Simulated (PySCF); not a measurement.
H$_{3}$AlFNO, singlet, at a GFN2-xTB geometry (such geometries of metal compounds can be far from the true shape).

Input for PySCF:
```python
from pyscf import gto, scf, dft, solvent

mol = gto.M(
    atom='''
Al    0.028725   -0.017260    0.018722
F     1.605348   -0.142551   -0.464163
O    -0.443539   -0.675722    1.442241
H    -0.454704   -1.125209    2.273215
N    -1.119673    0.832230   -1.022781
H    -2.095575    0.957437   -0.811446
H    -0.885255    1.255274   -1.906145
''',
    basis='6-31g*',
    charge=0,
    spin=0,
    verbose=3,
)

mf = dft.RKS(mol)
mf.xc = 'pbe0'
mf = mf.PCM()
mf.with_solvent.method = 'IEF-PCM'
mf.with_solvent.eps = 7.4257
mf.kernel()
```

Question: Estimate the Mulliken (on the basis functions themselves) charges in atom order that PySCF with PBE0/6-31G*, IEF-PCM(tetrahydrofuran) returns for this input.

Answer: Al1 1.11, F2 -0.50, O3 -0.82, H4 0.46, N5 -0.98, H6 0.37, H7 0.37

Question: What is the computed dipole moment (PBE0/6-31G*, IEF-PCM(tetrahydrofuran))?

Answer: 2.21 D

Question: What nuclear repulsion energy does PBE0/6-31G*, IEF-PCM(tetrahydrofuran) give?

Answer: 160.9829 Eh

Question: Estimate the number of basis functions that PBE0/6-31G*, IEF-PCM(tetrahydrofuran) returns for this input.

Answer: 66

Question: Predict the total energy from PBE0/6-31G*, IEF-PCM(tetrahydrofuran).

Answer: -473.8331 Eh
